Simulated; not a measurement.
Cost against result

Saddle point of CH9NOSi, singlet (CH₇NOSi ([CH3][NH][SiH2][OH]) + H₂ → CH₇NOSi ([CH3][NH2][SiH2][O]) + H₂; bonds formed: N2–H7, H8–H13; bonds broken: O6–H13, H7–H8), PBE0-D4/def2-TZVP structure:

Si1  (-1.271, 0.687, 0.278)
N2  (-0.011, -0.659, 0.051)
C3  (0.766, -0.633, -1.194)
H4  (-2.421, -0.032, 0.894)
H5  (-1.638, 1.111, -1.101)
O6  (-0.465, 1.715, 1.169)
H7  (0.691, -0.300, 0.903)
H8  (1.282, 0.419, 1.716)
H9  (-0.352, -1.591, 0.254)
H10  (1.556, -1.385, -1.168)
H11  (0.126, -0.805, -2.061)
H12  (1.229, 0.350, -1.291)
H13  (0.508, 1.122, 1.550)
(Å)

Barriers are electronic and count from the start structure reached by relaxing down the imaginary mode.

Basis: as named in each row; cores frozen in the correlated methods. B3LYP uses VWN-RPA correlation. Extrapolation: Hartree–Fock as exp(−7.88 √X), correlation as X^−2.97.

Times are rough, for one single point on 4 threads of a shared host (Arm Neoverse V1).

The estimate by CCSD(T) at an estimated basis limit (MP2 extrapolated from triple and quadruple zeta, plus CCSD(T) − MP2 in triple zeta) is 193.7 kJ/mol.

```csv
method,basis,time (s),barrier (kJ/mol),method less estimate
HF,STO-3G,under 1,368.4,174.7
PBE-D4,STO-3G,under 1,148.6,-45.1
SPW92,def2-SVP,under 1,96.5,-97.2
B3LYP-D4,6-31G,under 1,181.7,-12.0
PBE-D4,def2-SVP,under 1,134.1,-59.6
PBE0-D4,def2-SVP,1,157.0,-36.8
SPW92,def2-TZVPP,1,110.1,-83.6
PBE-D4,def2-TZVPP,2,148.0,-45.7
BLYP-D4,def2-TZVPP,2,161.9,-31.8
B3LYP-D4,def2-TZVPP,3,176.7,-17.0
BHLYP-D4,def2-TZVPP,3,200.2,6.4
PBE0-D4,def2-TZVPP,3,167.1,-26.6
CAM-B3LYP-D4,def2-TZVPP,3,181.1,-12.6
wB97M-V,def2-SVP,4,172.7,-21.0
r2SCAN-D4,def2-TZVPP,4,162.6,-31.1
r2SCAN0-D4,def2-TZVPP,4,177.0,-16.7
CCSD(T),def2-SVP,5,188.7,-5.0
B2PLYP,def2-TZVPP,6,187.2,-6.5
PBE-QIDH,def2-TZVPP,6,183.9,-9.8
RPA on PBE,def2-TZVPP,6,190.8,-3.0
wB97X-V,def2-TZVPP,8,187.8,-5.9
wB97M-V,def2-TZVPP,8,188.3,-5.4
B97M-V,def2-TZVPP,10,175.0,-18.7
MP2,def2-QZVPP,26,189.3,-4.4
CCSD(T),def2-TZVPP,160,192.6,-1.1
```

All methods are single points on the PBE0-D4 structures.

No T1 diagnostic of these runs exceeds 0.014.

Labels in which every atom is bracketed show which atoms are joined, not bond orders.
